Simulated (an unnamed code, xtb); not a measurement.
PBE against PBE0 for C2H8GaN (SMILES C[CH2][GaH][NH2]), multiplicity 1. Each level is taken at its own relaxed geometries (xtb for GFN2-xTB; the unnamed code for the rest; where no basis is named, def2-TZVP; DFT functionals carry a dispersion term only where D3 is named).

The structure compared is the lowest at PBE0 among those that both levels reach and that pass the checks made (modes over 15 cm⁻¹, clear bonding, no singlet with degenerate open orbitals and, where defined, T1 under 0.022 for singlets or 0.03 for open shells and <S²> within 0.1 of the pure value). Its geometry at PBE:

```xyz
12

C      0.1149     1.4143     0.7243
C      1.1169     0.3694     0.2203
Ga     0.3095    -1.2377    -0.6228
N     -1.5230    -1.3080    -0.7103
H     -0.5604     0.9964     1.4864
H     -0.5161     1.8000    -0.0907
H      0.6201     2.2811     1.1802
H      1.8072     0.8136    -0.5163
H      1.7619     0.0182     1.0431
H      1.0516    -2.4833    -1.2380
H     -2.1416    -0.5849    -0.3581
H     -2.0408    -2.0790    -1.1181
```
Charge 0, spin multiplicity 1.

| quantity | GFN2-xTB | PBE | PBE0 |
|---|---|---|---|
| mean C–C bond (Å) | 1.530 | 1.533 | ? |
| mean C–Ga bond (Å) | 2.042 | 1.986 | ? |
| mean C–H bond (Å) | 1.093 | 1.102 | ? |
| mean Ga–H bond (Å) | 1.571 | 1.575 | ? |
| mean N–Ga bond (Å) | 1.815 | 1.836 | ? |
| mean N–H bond (Å) | 1.013 | 1.015 | ? |
| highest mode (cm⁻¹) | 3411 | 3602 | ? |
| harmonic zero-point energy (kcal/mol) | 57.21 | 58.99 | ? |

### Question
Estimate the withheld PBE0 values from the levels shown.

### Answer

- mean C–C bond (Å), PBE0: 1.525
- mean C–Ga bond (Å), PBE0: 1.973
- mean C–H bond (Å), PBE0: 1.095
- mean Ga–H bond (Å), PBE0: 1.568
- mean N–Ga bond (Å), PBE0: 1.821
- mean N–H bond (Å), PBE0: 1.006
- highest mode (cm⁻¹), PBE0: 3718
- harmonic zero-point energy (kcal/mol), PBE0: 60.85

PBE − PBE0: mean C–C bond (Å) +0.008; mean C–Ga bond (Å) +0.013; mean C–H bond (Å) +0.007; mean Ga–H bond (Å) +0.008; mean N–Ga bond (Å) +0.015; mean N–H bond (Å) +0.009; highest mode (cm⁻¹) -116; harmonic zero-point energy (kcal/mol) -1.87.

The ab initio and DFT runs are restricted. Only some starts were tried; other isomers or loose complexes may lie lower. Modes are matched by rank, not by symmetry. 

PBE0 is itself an approximate functional, so these are differences between two approximations. Differences are taken before rounding.
Bonds are judged by distance (1.2 times the sum of covalent radii, 1.32 for bridging hydrogen, 1.5 where pieces are held stiffly; atoms across a flat four-ring of two O, N, S or halogen bridges, and doubly bridged s-block atoms, are not joined).
